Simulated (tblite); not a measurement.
C3H13FOSi3.
Numbering: `[CH3:1][O:2][C@@H:3]([F:4])[SiH2:5][SiH2:6][CH2:7][SiH3:8]` (hydrogens: H9, H10, H11 on C1; H12 on C3; H13, H14 on Si5; H15, H16 on Si6; H17, H18 on C7; H19, H20, H21 on Si8)

Computed with GFN2-xTB (tblite), gas phase: L-BFGS steps from a force-field or distance-geometry start until the largest atomic force falls under 0.01 eV/Å.

Step 18: E = -735.0465 eV
```
atom  x, y, z in Å  |  force x, y, z in eV/Å
C1     -3.2170    1.0810   -0.3872   -0.004   0.011  -0.007
O2     -2.2708    0.1064    0.0193   -0.030   0.040   0.015
C3     -1.4527   -0.3395   -0.9884    0.027   0.018  -0.023
F4     -0.6853    0.7300   -1.4710    0.073   0.071  -0.006
Si5    -0.2352   -1.6593   -0.2933    0.080   0.006   0.013
Si6     0.9333   -0.7496    1.4945   -0.044  -0.119   0.015
C7      1.6286    0.9716    1.0792   -0.006  -0.041   0.000
Si8     3.0207    0.9468   -0.2150    0.025   0.031  -0.044
H9     -3.8099    0.7141   -1.2328   -0.006  -0.027   0.022
H10    -2.7154    2.0067   -0.6856   -0.003  -0.010   0.013
H11    -3.8665    1.2743    0.4635    0.031  -0.035   0.024
H12    -2.0243   -0.6572   -1.8734   -0.096  -0.039  -0.038
H13    -1.0593   -2.8532   -0.0486    0.001   0.069  -0.008
H14     0.5541   -1.9474   -1.5052    0.015  -0.073   0.069
H15     0.1379   -0.6884    2.7337   -0.051   0.054  -0.028
H16     2.0645   -1.6324    1.8349    0.002  -0.016  -0.024
H17     1.9961    1.4482    1.9865    0.032   0.004   0.060
H18     0.8152    1.6004    0.7210   -0.008   0.030  -0.056
H19     4.1411    0.1460    0.2953   -0.041   0.007  -0.015
H20     3.5069    2.3077   -0.4594   -0.003   0.041   0.018
H21     2.5291    0.3766   -1.4686    0.006  -0.020   0.001
```

Step 19: E = -735.0488 eV
```
atom  x, y, z in Å  |  force x, y, z in eV/Å
C1     -3.2151    1.0786   -0.3844   -0.027   0.024  -0.013
O2     -2.2662    0.1062    0.0180    0.006   0.061  -0.023
C3     -1.4494   -0.3372   -0.9920    0.048   0.007  -0.049
F4     -0.6816    0.7318   -1.4794    0.035   0.047   0.027
Si5    -0.2361   -1.6600   -0.2954    0.088   0.011   0.039
Si6     0.9310   -0.7515    1.4963   -0.033  -0.076  -0.009
C7      1.6288    0.9712    1.0764   -0.019  -0.059   0.030
Si8     3.0234    0.9471   -0.2184   -0.028   0.035   0.011
H9     -3.8108    0.7129   -1.2277   -0.015  -0.048   0.007
H10    -2.7218    2.0078   -0.6849    0.029  -0.012   0.021
H11    -3.8615    1.2684    0.4685    0.012  -0.027   0.045
H12    -2.0214   -0.6576   -1.8765   -0.096  -0.022  -0.022
H13    -1.0714   -2.8465   -0.0501    0.013   0.068  -0.012
H14     0.5585   -1.9550   -1.5025    0.004  -0.071   0.072
H15     0.1364   -0.6817    2.7367   -0.043   0.046  -0.047
H16     2.0610   -1.6363    1.8399   -0.011  -0.003  -0.029
H17     1.9950    1.4438    1.9880    0.033  -0.001   0.016
H18     0.8149    1.6034    0.7207    0.029  -0.008  -0.047
H19     4.1443    0.1485    0.2942   -0.043   0.004  -0.021
H20     3.5044    2.3102   -0.4564    0.007   0.049   0.008
H21     2.5288    0.3788   -1.4713    0.013  -0.023  -0.003
```

Step 20: E = -735.0511 eV
```
atom  x, y, z in Å  |  force x, y, z in eV/Å
C1     -3.2138    1.0767   -0.3819   -0.038   0.025  -0.012
O2     -2.2612    0.1070    0.0161    0.052   0.060  -0.058
C3     -1.4456   -0.3348   -0.9967    0.049  -0.001  -0.062
F4     -0.6774    0.7342   -1.4871   -0.009   0.011   0.049
Si5    -0.2355   -1.6605   -0.2967    0.057   0.023   0.045
Si6     0.9281   -0.7547    1.4981   -0.011  -0.007  -0.024
C7      1.6286    0.9697    1.0745   -0.023  -0.061   0.050
Si8     3.0255    0.9481   -0.2216   -0.076   0.035   0.060
H9     -3.8121    0.7108   -1.2227   -0.024  -0.059  -0.005
H10    -2.7273    2.0087   -0.6839    0.048  -0.007   0.023
H11    -3.8562    1.2620    0.4743   -0.004  -0.017   0.055
H12    -2.0205   -0.6583   -1.8800   -0.067   0.006   0.008
H13    -1.0831   -2.8385   -0.0520    0.022   0.060  -0.012
H14     0.5625   -1.9637   -1.4985    0.005  -0.071   0.062
H15     0.1340   -0.6743    2.7389   -0.038   0.034  -0.059
H16     2.0575   -1.6401    1.8443   -0.019   0.003  -0.029
H17     1.9945    1.4396    1.9895    0.024  -0.015  -0.033
H18     0.8154    1.6060    0.7196    0.063  -0.050  -0.029
H19     4.1466    0.1510    0.2926   -0.041   0.002  -0.025
H20     3.5023    2.3136   -0.4534    0.011   0.047   0.000
H21     2.5288    0.3804   -1.4740    0.020  -0.020  -0.003
```

Step 21: E = -735.0539 eV
```
atom  x, y, z in Å  |  force x, y, z in eV/Å
C1     -3.2129    1.0749   -0.3792   -0.033   0.012  -0.006
O2     -2.2543    0.1092    0.0127    0.093   0.044  -0.076
C3     -1.4402   -0.3319   -1.0033    0.030  -0.005  -0.057
F4     -0.6723    0.7375   -1.4953   -0.048  -0.025   0.051
Si5    -0.2337   -1.6606   -0.2974    0.000   0.038   0.033
Si6     0.9244   -0.7588    1.4999    0.017   0.071  -0.025
C7      1.6280    0.9666    1.0731   -0.015  -0.049   0.056
Si8     3.0265    0.9501   -0.2243   -0.108   0.031   0.090
H9     -3.8141    0.7070   -1.2168   -0.030  -0.059  -0.009
H10    -2.7330    2.0096   -0.6822    0.053   0.001   0.021
H11    -3.8500    1.2539    0.4823   -0.012  -0.008   0.049
H12    -2.0208   -0.6590   -1.8838   -0.018   0.042   0.037
H13    -1.0964   -2.8278   -0.0543    0.029   0.046  -0.007
H14     0.5676   -1.9755   -1.4925    0.011  -0.069   0.044
H15     0.1304   -0.6648    2.7402   -0.035   0.019  -0.066
H16     2.0528   -1.6446    1.8489   -0.025   0.006  -0.026
H17     1.9945    1.4342    1.9908    0.012  -0.027  -0.074
H18     0.8171    1.6082    0.7175    0.084  -0.091  -0.005
H19     4.1484    0.1541    0.2902   -0.041   0.002  -0.029
H20     3.4998    2.3186   -0.4497    0.007   0.032  -0.005
H21     2.5293    0.3820   -1.4772    0.028  -0.011   0.006
```

**Question.** Estimate the geometry and energy of step 22. (The exact step hangs on the optimiser's Hessian estimate; all steps are aligned on step 21, rigid shifts and turns removed.)

**Answer.** E = -735.0571 eV, largest force 0.141 eV/Å
```
atom  x, y, z in Å  |  force x, y, z in eV/Å
C1     -3.2123    1.0730   -0.3761   -0.010  -0.009   0.002
O2     -2.2443    0.1129    0.0074    0.107   0.019  -0.060
C3     -1.4330   -0.3285   -1.0123   -0.004  -0.005  -0.032
F4     -0.6670    0.7415   -1.5043   -0.067  -0.047   0.029
Si5    -0.2315   -1.6600   -0.2978   -0.059   0.046   0.006
Si6     0.9202   -0.7627    1.5013    0.038   0.127  -0.014
C7      1.6269    0.9619    1.0723    0.009  -0.024   0.043
Si8     3.0257    0.9530   -0.2259   -0.104   0.024   0.087
H9     -3.8172    0.7013   -1.2096   -0.027  -0.045  -0.003
H10    -2.7388    2.0107   -0.6796    0.038   0.004   0.015
H11    -3.8427    1.2442    0.4928   -0.006  -0.001   0.023
H12    -2.0215   -0.6594   -1.8878    0.036   0.074   0.046
H13    -1.1118   -2.8137   -0.0572    0.032   0.025   0.001
H14     0.5742   -1.9915   -1.4840    0.015  -0.063   0.027
H15     0.1254   -0.6528    2.7400   -0.033   0.000  -0.069
H16     2.0465   -1.6500    1.8537   -0.030   0.009  -0.022
H17     1.9950    1.4272    1.9912    0.004  -0.028  -0.087
H18     0.8206    1.6090    0.7148    0.077  -0.117   0.019
H19     4.1496    0.1580    0.2867   -0.043   0.006  -0.032
H20     3.4968    2.3250   -0.4453   -0.005   0.002  -0.006
H21     2.5305    0.3837   -1.4807    0.036   0.006   0.026
```

The energy changes by -0.0032 eV. The first-order estimate −F·Δx gives -0.0045 eV and the mean of the old and new forces, exact on a quadratic surface, -0.0033 eV. The step makes an angle of 74° with the force vector and moves no atom by more than 0.021 Å.

What follows is the cost of the whole relaxation. Time: 2.3 s of wall time. Hardware: one thread, Arm Neoverse N1 (aarch64) (shared host).
